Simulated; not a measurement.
A set of 12 reactions (substitution), with CCSD(T)/CBS values in kJ/mol:

```json
{"reaction": "`N#[C][SnH2][Cl]` + `[SH][GeH3]` → `N#C[S][GeH3]` + `[Cl][SnH3]`", "ΔE": "55.0"}
{"reaction": "`C=C(O)[SiH2]C=O` + `C=CN[SiH3]` → `C=CN([SiH3])C=O` + `C=C(O)[SiH3]`", "ΔE": "-56.2"}
{"reaction": "`CNC(C)C` + `[NH2][SbH][OH]` → `C[O][SbH][NH2]` + `CCNC`", "ΔE": "58.9"}
{"reaction": "`[CH3][AlH][c]1ccccc1` + `Sc1ccccc1` → `c1ccc(Sc2ccccc2)cc1` + `[CH3][AlH2]`", "ΔE": "41.9"}
{"reaction": "`C/C=C/CCl` + `N[SiH2]CCl` → `CN[SiH2]CCl` + `C=CCCl`", "ΔE": "52.3"}
{"reaction": "`C=C[Se][GeH3]` + `C#CO` → `C#COC=C` + `[GeH3][SeH]`", "ΔE": "20.6"}
{"reaction": "`COC(=N)Cl` + `C[Si](N)(O)F` → `CO[Si](C)(N)F` + `N=C(O)Cl`", "ΔE": "-3.6"}
{"reaction": "`C[SiH2]/C=C/[SiH3]` + HCl → `[SiH3]/C=C/Cl` + `C[SiH3]`", "ΔE": "51.3"}
{"reaction": "`OB([SiH3])C(F)Cl` + H₂Te → `FC(Cl)[TeH]` + `OB[SiH3]`", "ΔE": "52.5"}
{"reaction": "`CB(C)[SiH2]N` + `[SH][Zn][SH]` → `C[S][Zn][SH]` + `CB[SiH2]N`", "ΔE": "72.0"}
{"reaction": "`C[O][SnH]([Cl])[S]C` + `CC#CO` → `CC#COC` + `C[O][SnH]([SH])[Cl]`", "ΔE": "27.8"}
{"reaction": "`CC/C=C/CC` + `CNC` → `CCN(C)C` + `C=CCC`", "ΔE": "20.5"}
```

Gas-phase electronic energies from the program, PBE0-D4/def2-TZVP geometries. CBS: MP2 limit from def2 TZ/QZ plus the TZ coupled-cluster correction, frozen cores. This one scheme is used for every species. Double bonds are as drawn, so ΔE can hold a change between cis and trans. Functionals use def2-TZVPP. def2 core potentials past Kr. For Ge, Sb, Se, Sn, Te outer-core shells are correlated without core-valence functions, which leaves a few kJ/mol of doubt a bond. Scalar relativity is left out up to krypton. One conformer a species, not always the lowest.

Problem. Give the mean, mean absolute and largest difference (level minus CCSD(T)/CBS, kJ/mol) for: PBE-D4, PBE0-D4, ωB97X-V, ωB97M-V, B2PLYP, r2SCAN, PBE0, CCSD/def2-TZVPP, CCSD(T)/def2-TZVPP, HF/def2-QZVPP, MP2/def2-QZVPP, SCS-MP2/def2-QZVPP, HF/CBS(def2), MP2/CBS(def2). (An estimate is asked.)

Solution. Computed: 
```
             level  mean  mean absolute  largest
            PBE-D4  -4.9            5.7    -25.5
           PBE0-D4  -2.8            5.1    -18.5
           ωB97X-V  -3.2            4.4     -8.6
           ωB97M-V  -1.2            3.3      8.6
            B2PLYP  -2.8            4.3     -9.1
            r2SCAN  -3.5            6.1    -19.0
              PBE0  -2.6            5.5    -17.6
   CCSD/def2-TZVPP   0.2            3.0      8.8
CCSD(T)/def2-TZVPP  -0.6            2.2      7.2
     HF/def2-QZVPP  -1.8            9.5    -17.4
    MP2/def2-QZVPP  -0.3            3.2     -8.4
SCS-MP2/def2-QZVPP  -1.4            2.1     -4.5
      HF/CBS(def2)  -1.8            9.5    -17.4
     MP2/CBS(def2)  -0.1            3.7     -8.5
```

The largest T1 diagnostic in the set is 0.015, for `C=CN([SiH3])C=O` (customary mark 0.02).

CCSD(T)/CBS is a level of theory with its own doubt, and the functionals carry their triple-zeta basis error, so these figures describe this set and don't rank the functionals.

Wall times of runs on species here (2 to 23 atoms): PBE-D4/def2-TZVPP single point (48 runs), 0.25 to 13 s each on 2 to 4 threads, plus one NVIDIA H100 GPU for 6 of the runs; B97M-V/def2-TZVPP single point (39 runs), 0.7 to 20 s each on 2 to 4 threads, plus one NVIDIA H100 GPU for 3 of the runs; wB97M-V/def2-TZVPP single point (48 runs), 0.8 to 28 s each on 2 to 4 threads, plus one NVIDIA H100 GPU for 6 of the runs; MP2/def2-QZVPP single point (40 runs), 4.2 to 46 s each on 2 to 4 threads, plus one NVIDIA H100 GPU for 7 of the runs; CCSD(T)/def2-QZVPP single point (5 runs), 0.95 s to 6.2 min each on 2 to 4 threads, plus one NVIDIA H100 GPU for one of the runs; PBE0-D4/def2-TZVP vibrational analysis (37 runs), 1.5 s to 3.5 min each on 2 to 4 threads, plus one NVIDIA H100 GPU for 3 of the runs. They ran on various AMD EPYC, Arm Neoverse and Intel Xeon processors (where recorded). Some hosts and some GPUs were shared, and the program was a development build.
